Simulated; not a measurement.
Values are calculated unless marked as measured or tabulated.
Question: All-electron atom: U in [Rn] 5f3 7s2 7p1 (not the ground configuration). Code: a radial shooting solver on a logarithmic mesh with Libxc functionals. Model: Dirac Kohn-Sham, PBEsol, spin-unpolarised, spherical densities, finite nucleus; open shells fill j = l - 1/2 first; Fermi nuclear charge, rms radius 5.8571 fm.

Spin-orbit splittings of the eigenvalues, e(l+1/2) - e(l-1/2), with zeta = 2 splitting/(2l+1) and mean radii in bohr:

| shell | occ. | splitting (eV) | zeta (eV) | <r> j=l-1/2 | <r> j=l+1/2 |
|---|---|---|---|---|---|
| 2p | 6 | ? | ? | 0.04577 | 0.05600 |
| 3p | 6 | 881.1 | 587.4 | 0.1383 | 0.1567 |
| 3d | 10 | 178.9 | 71.56 | 0.1351 | 0.1405 |
| 4p | 6 | 229.8 | 153.2 | 0.3184 | 0.3550 |
| 4d | 10 | 42.28 | 16.91 | 0.3517 | 0.3627 |
| 4f | 14 | 11.02 | 3.147 | 0.3521 | 0.3575 |
| 5p | 6 | 54.42 | 36.28 | 0.6949 | 0.7743 |
| 5d | 10 | 8.061 | 3.224 | 0.8687 | 0.8970 |
| 5f | 3 | 0.8372 | 0.2392 | 1.458 | 1.507 |
| 6p | 6 | 8.962 | 5.975 | 1.646 | 1.881 |
| 7p | 1 | 0.7244 | 0.4829 | 4.990 | 5.780 |

Estimate the 2p splitting.

Answer: 3825 eV (zeta = 2550 eV).

Run time: the run behind this took 0.26 s on one thread (processor not recorded).
